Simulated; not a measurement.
One change: `BC([SiH3])B[SiH3]` becomes `B[CH]([SiH3])[ZnH]`.

PBE0-D4/def2-TZVP geometries, multiplicity 1. Each molecule was computed in one conformer, which needn't be the lowest.

Scalar relativity is left out up to krypton.

```json
{"property": "HOMO energy (PBE/def2-TZVPP) / eV", "`BC([SiH3])B[SiH3]`": "-6.86"}
{"property": "HOMO–LUMO gap (ωB97M-V/def2-TZVPP) / eV", "`BC([SiH3])B[SiH3]`": "10.56"}
{"property": "HOMO energy (ωB97M-V/def2-TZVPP) / eV", "`BC([SiH3])B[SiH3]`": "-10.23"}
{"property": "HOMO–LUMO gap (B3LYP/def2-TZVPP) / eV", "`BC([SiH3])B[SiH3]`": "6.12"}
{"property": "HOMO energy (PBE0/def2-TZVPP) / eV", "`BC([SiH3])B[SiH3]`": "-8.06"}
{"property": "size of the dipole moment (PBE/def2-TZVPP) / D", "`BC([SiH3])B[SiH3]`": "1.64"}
```

(1) What does the change do to each property? (An estimate is asked.)

Results:

(1) The calculation gave: 
```tsv
property	`B[CH]([SiH3])[ZnH]`	shift
HOMO energy (PBE/def2-TZVPP) / eV	-6.88	-0.02
HOMO–LUMO gap (ωB97M-V/def2-TZVPP) / eV	10.11	-0.45
HOMO energy (ωB97M-V/def2-TZVPP) / eV	-10.10	0.13
HOMO–LUMO gap (B3LYP/def2-TZVPP) / eV	5.90	-0.22
HOMO energy (PBE0/def2-TZVPP) / eV	-7.97	0.09
size of the dipole moment (PBE/def2-TZVPP) / D	1.29	-0.35
```

Dipoles are sizes alone; their direction can turn.

B3LYP here is the variant with VWN-RPA as its local correlation; programs differ in this.

Positive LUMOs are unbound, so they and the gaps depend on the basis.

Wall-clock times of runs on species here (11 to 15 atoms): PBE0-D4/def2-TZVPP single point (2 runs), 3.4 to 4.3 s each; wB97M-V/def2-TZVPP single point (2 runs), 12 to 16 s each; PBE0-D4/def2-TZVP relaxation (2 runs), 39 to 47 s each. They ran on 4 threads of Arm Neoverse V2. The hosts were shared, and the program was a development build.
